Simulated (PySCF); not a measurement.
Constitutional and geometric isomers with formula CH6Si3. All species are isolated molecules in the gas phase. One relaxed conformer stands for each flexible species; it need not be the lowest. Strings in code marks are SMILES.

The numbers are results of ωB97X-D3(BJ)/def2-TZVP // PBE0-D3(BJ)/def2-TZVP in PySCF, not measurements. All candidates: neutral, multiplicity 1. Delta-SCF ions had no search for a lower state. Excitations are Tamm–Dancoff values on a coarser integration grid. The basis has no diffuse functions, so Rydberg states are missing or too high.

The HOMO comes out as -8.83 eV, the S1 excitation (TDA) comes out as 3.98 eV and the vertical ionisation energy (Delta-SCF) comes out as 8.52 eV.

Task: Identify which member has these values.
A) `[SiH2]=C1[SiH2][SiH2]1`
B) `C[Si]1=[SiH][SiH2]1`
C) `C[SiH]1[SiH]=[SiH]1`
D) `C1[SiH]=[SiH][SiH2]1`

Result: A, `[SiH2]=C1[SiH2][SiH2]1`. The others give `C[SiH]1[SiH]=[SiH]1`: -8.03 eV, 3.84 eV, 7.80 eV; `C1[SiH]=[SiH][SiH2]1`: -7.83 eV, 4.08 eV, 7.61 eV; `C[Si]1=[SiH][SiH2]1`: -7.88 eV, 3.99 eV, 7.64 eV
